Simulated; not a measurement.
Reaction (ligand exchange at a Y–O bond): `C[O][Y]([OH])[OH]` + NH₃ → `[NH2][Y]([OH])[OH]` + CH₃OH

Computed with an electronic-structure code on PBE0-D4/def2-TZVP structures; ΔE is electronic, products minus reactants. CBS: MP2 limit from def2 TZ/QZ plus the TZ coupled-cluster correction, frozen cores. This one scheme is used for every species. DFT in def2-TZVPP. B3LYP here is the variant with VWN-RPA as its local correlation; programs differ in this. Elements past krypton have def2 core potentials. For Y outer-core shells are correlated without core-valence functions, which leaves a few kJ/mol of doubt a bond. One conformer a species, not always the lowest.

(1) Is it downhill or uphill in electronic energy at CCSD(T)/CBS, and by how much? (An estimate is asked.)

(2) What do these levels give: B97M-V, B3LYP-D4, BLYP, r2SCAN0, MP2/def2-SVP, MP2/def2-QZVPP? (Best estimate.)

Largest T1 diagnostic among the species: 0.014.

Answers

(1) The calculation gave: Uphill: ΔE = +79.6 kJ/mol.

(2) The program gave: B97M-V 83.5, B3LYP-D4 81.6, BLYP 79.9, r2SCAN0 79.5, MP2/def2-SVP 93.2, MP2/def2-QZVPP 82.3 kJ/mol.

Leaving LDA and LC-ωPBE aside and taking each functional with its dispersion term where it has one, the values, not all of them listed here, spread over 6.5 kJ/mol, from revPBE-D4 to B97M-V. At CCSD(T), def2-SVP lies +12.4 kJ/mol from the extrapolated value and def2-TZVPP +0.1 kJ/mol.

Wall times of runs on species here (4 to 10 atoms): revPBE-D4/def2-TZVPP single point (4 runs), 0.56 to 2.5 s each; B3LYP-D4/def2-TZVPP single point (4 runs), 0.83 to 4.4 s each; PBE0-D4/def2-TZVP relaxation (4 runs), 2.4 to 29 s each; CCSD(T)/def2-TZVPP single point (4 runs), 1.6 s to 4.7 min each. They ran on 2 to 4 threads of AMD EPYC 7R13 or Arm Neoverse V1 (where recorded). Some hosts were shared with other jobs. The program was a development build.
